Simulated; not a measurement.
## Telling isomers of CH4AlF2Si apart by their spectra

These gas-phase data were calculated for one isomer of CH4AlF2Si at PBE0-D3(BJ)/def2-SVP (harmonic, unscaled wavenumbers; equilibrium rotational constants with average atomic masses):

* rotational constants: 5.167, 1.579, 1.225 GHz
* all wavenumbers above 1500 cm⁻¹: 3177, 3158, 3057, 2234
* dipole moment: 3.28 D (PBE0/def2-TZVPD)

Candidates:

(1) `C[SiH][Al]([F])[F]`, a doublet
(2) `[F][Al]([F])[CH2][SiH2]`, a doublet

Task: Which candidate do the data belong to?

Result: Candidate (1). 1 mode lies between 2000 and 2380 cm⁻¹, one for each Si–H bond, while (2) has 2.

The same quantities for all candidates:

```
     rotational constants (GHz)  wavenumbers above 1500 cm⁻¹  dipole (D)  E above the lowest, PBE0-D3(BJ)/def2-SVP (kcal/mol)
(1)         5.167, 1.579, 1.225       3177, 3158, 3057, 2234        3.28                                                  0.0
(2)         4.753, 1.665, 1.414       3164, 3083, 2206, 2184        2.46                                                  4.9
```

Harmonic stretches to hydrogen usually lie a few per cent above observed fundamentals. Each candidate is one conformer. Open shells are spin-unrestricted. Programs: an electronic-structure code.

Cost: 7 timed runs behind this (inputs of 9 atoms) took 13 s to 2.1 min of wall time each (median 75 s), on 2 threads of Intel Xeon Platinum 8259CL (Skylake/Cascade Lake). Launch command: `dft run input.yaml --threads 2 --pin off --max-ram 4350MiB --events-out events.jsonl --progress --plain --runs-dir runs`. The hosts were shared, so the times are rough. The program was a development build.
